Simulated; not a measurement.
Reactions of `C[N](C)[GeH3]`.

Isolated molecules relaxed with PBE0-D4/def2-TZVP; ΔE leaves out vibrations. CBS: MP2 limit from def2 TZ/QZ plus the TZ coupled-cluster correction, frozen cores. This one scheme is used for every species. DFT in def2-TZVPP. Elements past krypton have def2 core potentials. For Ge, In, Se, Sn outer-core shells are correlated without core-valence functions, which leaves a few kJ/mol of doubt a bond. Scalar relativity is left out up to krypton. Each species was taken in one conformer, which may not be the lowest.

```csv
reaction,MP2/CBS(def2) (kcal/mol),ωB97M-V (kcal/mol),B2PLYP (kcal/mol),CCSD/CBS(def2) (kcal/mol)
`C[N](C)[GeH3]` + `C=C[SiH2]S` → `C=C[SiH2][S][GeH3]` + `CNC`,-13.0,-13.2,-12.1,-12.5
`C[N](C)[GeH3]` + `[SnH4]` → `[GeH3][SnH3]` + `CNC`,-12.1,-11.7,-12.1,-12.8
`C[N](C)[GeH3]` + `C[NH][InH][OH]` → `C[N](C)[InH][OH]` + `C[NH][GeH3]`,-0.6,0.1,-0.5,-0.4
`C[N](C)[GeH3]` + `CCN` → `CC[NH][GeH3]` + `CNC`,0.1,-0.3,-0.7,-0.4
`C[N](C)[GeH3]` + `[OH][GeH3]` → `[GeH3][O][GeH3]` + `CNC`,-6.9,-8.0,-9.0,-8.0
`C[N](C)[GeH3]` + `CO[SiH2][SeH]` → `CO[SiH2][Se]C` + `C[NH][GeH3]`,-6.8,-6.0,-6.1,-5.9
`C[N](C)[GeH3]` + `COCO` → `COCOC` + `C[NH][GeH3]`,5.0,3.3,3.0,3.8
`C[N](C)[GeH3]` + `CBCO` → `CBCOC` + `C[NH][GeH3]`,3.0,1.5,0.8,1.9
`C[N](C)[GeH3]` + `F[SiH](F)S` → `F[SiH](F)[S][GeH3]` + `CNC`,-13.0,-13.8,-13.3,-13.1
`C[N](C)[GeH3]` + `[F][GeH2][F]` → `[F][GeH]([F])[GeH3]` + `CNC`,-5.7,-8.1,-8.1,-7.5
```

(1) Give the CCSD(T)/CBS values in the same order. (Best estimate.)

Largest T1 diagnostic: 0.016, for `C[N](C)[InH][OH]`.

Answers

(1) The program gave: -12.6, -12.3, -0.5, -0.1, -7.5, -6.1, 4.0, 2.2, -12.9, -7.1 kcal/mol.

Wall-clock times of runs on species here (5 to 14 atoms): PBE0-D4/def2-TZVPP single point (23 runs), 0.4 to 4.8 s each on 2 to 4 threads, plus one NVIDIA H100 GPU for 3 of the runs; PBE0-D4/def2-TZVP vibrational analysis (18 runs), 11 s to 3.6 min each on 2 to 4 threads, plus one NVIDIA H100 GPU for 4 of the runs. They ran on various AMD EPYC, Arm Neoverse and Intel Xeon processors (where recorded). Some hosts and some GPUs were shared, and the program was a development build.
